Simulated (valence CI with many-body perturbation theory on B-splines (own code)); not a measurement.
# Valence orbitals of Ac¹⁸⁺

Computed by relativistic CI+MBPT: three valence electrons over a frozen Dirac-Fock core [Xe] 4f14, a basis of 7 s, 7 p, 8 d, 6 f, 4 g, 1 h functions for each j, with the one-electron correlation potential Σ1, the two-electron term Σ2, the three-electron term Σ3, Breit, model QED; selected CI, second order for the rest, scaled by the run's own slope (own B-spline code, finite nucleus).

No measured spectrum was set against this ion. As an estimate, terms of the open shell hold to 2 to 4 % of their energy, and close levels can change places. Excitations out of the core, of the other parity, are not computed and may begin above about 69.7 eV (a cautious bound); beyond it only levels of the ground parity were kept, without lifetimes.

These are the spectroscopic orbitals of the CI (the correlating ones are not listed), shaped by the core and the other valence electrons. h is the expectation value of the core's Dirac-Fock operator, without the valence repulsion; Σ1 is computed up to l = 3 at one energy for each symmetry, that of its lowest orbital but kept below the first core excitation, so for empty shells it is not the orbital's own correlation shift; Breit and QED include the response of the core.

```
Orbital  h (hartree)  Σ1 (cm⁻¹)  Breit (cm⁻¹)  QED (cm⁻¹)  ⟨r⟩ (bohr)
  6s1/2      -13.283     -13903          1716        1565       1.258
  7s1/2      -8.4626      -5123           870         784       1.971
  8s1/2       -5.887      -2596           494         451       2.840
  6p1/2      -12.319     -12343          2626        93.7       1.320
  7p1/2      -7.9595      -4925          1369        50.0       2.057
  8p1/2      -5.5896      -2576           788        29.6       2.953
  6p3/2      -11.616      -9591          1260         190       1.406
  7p3/2      -7.5964      -4083           679         102       2.159
  8p3/2      -5.3756      -2197           460        61.1       3.074
  5d3/2      -17.275     -17918          2103        -400      0.8402
  6d3/2      -10.092      -7318           885        -116       1.528
  7d3/2      -6.7733      -3541           481       -60.5       2.341
  5d5/2      -16.961     -16770          1025        -229      0.8587
  6d5/2      -9.9575      -7205           488       -54.8       1.551
  7d5/2      -6.7006      -3517           278       -27.7       2.369
  5f5/2       -12.81     -26671         -29.4        -256       1.003
  6f5/2       -8.155      -7846          55.8        -101       1.772
  5f7/2      -12.749     -24011          -417        -207       1.010
  6f7/2      -8.1222      -7440          -125       -79.6       1.781
  5g7/2      -9.3241                     -250       -75.3       1.252
  5g9/2      -9.3254                     -311       -70.4       1.253
```

Among the shells of the start configuration 5d3, Σ1 is largest in size for 5d3/2, where it is 0.47 % of h.

Lowest root of each symmetry, sizes in configuration state functions:

```tsv
J	Parity	Roots	Reference	Variational	Second order	Change by selected CI (cm⁻¹)	Change by second order (cm⁻¹)
1/2	even	6	64	4259	10524	-2048	-1
3/2	even	10	112	6643	18865	-2004	-1
5/2	even	10	131	7796	24080	-1381	-1
7/2	even	7	117	7475	23337	-1789	-1
9/2	even	6	93	6602	18773	-1956	-1
11/2	even	2	57	4862	15282	-2089	-2
1/2	odd	12	87	5558	9841	-1771	-1
3/2	odd	20	149	9726	17383	-1999	-1
5/2	odd	22	173	11559	23638	-2131	-1
7/2	odd	21	164	11745	25288	-1326	-1
9/2	odd	16	128	9835	23690	-1724	-1
11/2	odd	10	88	7434	18777	-1718	-1
13/2	odd	5	52	4484	13499	-1353	-1
15/2	odd	2	29	2119	8312	-2116	-1
```

The calculation behind this took 69 s on one thread of Intel Xeon at 2.3 GHz. The host was shared with other jobs, which can slow a run.
